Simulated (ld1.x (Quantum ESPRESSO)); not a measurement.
**Scattering properties, ultrasoft potential for Fr (Z = 87)**

| Item | Value |
| --- | --- |
| Element | francium |
| Generator | ld1.x (Quantum ESPRESSO) 7.5 |
| Type | ultrasoft |
| Functional | LDA (PZ) |
| Relativity | scalar-relativistic |
| Frozen core | [Xe] 4f14 5d10 6s2 |
| Valence charge | 7 |
| Reference configuration | 6p6 6d1 7s0 7p0 |
| Partial waves | 7s (bound, empty): rcut 4.25, rcutus 4.60 bohr; 7s channel at 4.45 Ry: rcut 4.25, rcutus 4.60 bohr; 6p (bound): rcut 3.05, rcutus 4.20 bohr; 7p (bound, empty): rcut 3.05, rcutus 4.20 bohr; 6d (bound): rcut 3.45, rcutus 4.75 bohr; 6d channel at 1.45 Ry: rcut 3.45, rcutus 4.75 bohr |
| Local potential | all-electron potential smoothed inside 4.55 bohr (lloc = -1) |
| Core correction | none |
| Augmentation charge | PSQ, inside the norm-conserving radii |

The phase is arctan(r·u′/u) with u = r·R(r), unwrapped; energies in Ry, scanned from -3 to 5 Ry. A pole is an energy at which the radial function vanishes at the test radius. The pseudo phase is shifted by a multiple of π to meet the all-electron one at the reference energy, and phase errors are pseudo minus all-electron; the curves can meet again beyond the range given. Levels narrower than the energy grid can be missing from the lists of poles.

```json
{"channel": "s", "radius (bohr)": "5.16", "reference energy (Ry)": "-0.19", "poles, all-electron": "-2.15, 0.28, 2.60", "poles, pseudo": "0.05, 0.91, 2.96", "unbroken range about the reference energy with phases within 0.05 rad": "-2.1 to -0.1", "phase error 1 Ry above the reference energy (rad)": "-2.902"}
{"channel": "p", "radius (bohr)": "5.16", "reference energy (Ry)": "-0.07", "poles, all-electron": "-0.93, 0.87, 3.42", "poles, pseudo": "-0.93, 0.90, 4.31", "unbroken range about the reference energy with phases within 0.05 rad": "below 1.5", "phase error 1 Ry above the reference energy (rad)": "+0.009"}
{"channel": "d", "radius (bohr)": "5.16", "reference energy (Ry)": "-0.05", "poles, all-electron": "0.23, 1.95, 4.75", "poles, pseudo": "0.23, 1.96", "unbroken range about the reference energy with phases within 0.05 rad": "below 2.8", "phase error 1 Ry above the reference energy (rad)": "+0.021"}
```

Phases in the p channel:

```json
{"E (Ry)": "-3.00", "all-electron": "1.454", "pseudo": "1.454"}
{"E (Ry)": "-2.52", "all-electron": "1.442", "pseudo": "1.442"}
{"E (Ry)": "-2.04", "all-electron": "1.426", "pseudo": "1.426"}
{"E (Ry)": "-1.56", "all-electron": "1.400", "pseudo": "1.400"}
{"E (Ry)": "-1.08", "all-electron": "1.325", "pseudo": "1.325"}
{"E (Ry)": "-0.60", "all-electron": "-1.829", "pseudo": "-1.828"}
{"E (Ry)": "-0.12", "all-electron": "-2.173", "pseudo": "-2.173"}
{"E (Ry)": "0.36", "all-electron": "-4.384", "pseudo": "-4.380"}
{"E (Ry)": "0.84", "all-electron": "-4.703", "pseudo": "-4.696"}
{"E (Ry)": "1.32", "all-electron": "-4.835", "pseudo": "-4.811"}
{"E (Ry)": "1.80", "all-electron": "-5.177", "pseudo": "-4.981"}
{"E (Ry)": "2.28", "all-electron": "-7.503", "pseudo": "-6.411"}
{"E (Ry)": "2.76", "all-electron": "-7.760", "pseudo": "-7.619"}
{"E (Ry)": "3.24", "all-electron": "-7.835", "pseudo": "-7.757"}
{"E (Ry)": "3.72", "all-electron": "-7.884", "pseudo": "-7.813"}
{"E (Ry)": "4.20", "all-electron": "-7.942", "pseudo": "-7.848"}
{"E (Ry)": "4.68", "all-electron": "-8.081", "pseudo": "-7.875"}
```

Run time: the run behind this took 3.7 s of wall time on one thread (processor not recorded).
